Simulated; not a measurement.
All-electron atom: neutral mercury in [Hg].

Calculated with a radial shooting solver on a logarithmic mesh with Libxc functionals: non-relativistic Kohn-Sham, AM05, spin-polarised, spherical densities, point nucleus; relativity is left out, which matters for an element this heavy.

Energy parts (eV):
part                       energy
total                  -500810.00
kinetic                 500652.59
electron-nucleus      -1192887.72
Hartree                 200690.45
exchange-correlation     -9265.32

Orbitals (lengths in bohr, moments of r in powers of bohr):
| orbital | occ. | eigenvalue (eV) | <r^4> | <1/r> |
|---|---|---|---|---|
| 1s | 2 | -74971.17 | 5.776e-07 | 79.41 |
| 2s | 2 | -12552.38 | 0.00009274 | 18.70 |
| 2p | 6 | -12076.71 | 0.00005800 | 18.74 |
| 3s | 2 | -2955.024 | 0.003142 | 7.253 |
| 3p | 6 | -2729.654 | 0.002772 | 7.212 |
| 3d | 10 | -2308.418 | 0.001838 | 7.146 |
| 4s | 2 | -631.9034 | 0.06922 | 3.179 |
| 4p | 6 | -534.1775 | 0.07432 | 3.094 |
| 4d | 10 | -354.0595 | 0.08716 | 2.915 |
| 4f | 14 | -111.5594 | 0.1411 | 2.580 |
| 5s | 2 | -92.9449 | 1.834 | 1.331 |
| 5p | 6 | -61.3586 | 2.676 | 1.218 |
| 5d | 10 | -12.1385 | 12.14 | 0.9060 |
| 6s | 2 | -5.2765 | 204.7 | 0.4078 |

The highest occupied level is 6s at -5.277 eV. Virial ratio -V/T = 2.00031. The electron density at the nucleus is 3.671e+05 e/bohr^3. Summed over all electrons, <r^2> = 66.08 bohr^2, which gives a Langevin (diamagnetic) susceptibility term of -52.3 x 10^-6 cm^3/mol. For comparison, the ionisation energy in NIST's Atomic Spectra Database is 10.438 eV (measured). In exact Kohn-Sham theory the highest level is minus the ionisation energy, but local and semilocal functionals leave it too shallow, through self-interaction and a potential that decays too fast; potentials with the right tail come closer. The density falls to 0.001 e/bohr^3 at r = 4.53 bohr.

The run behind this took 0.27 s on one thread (processor not recorded).
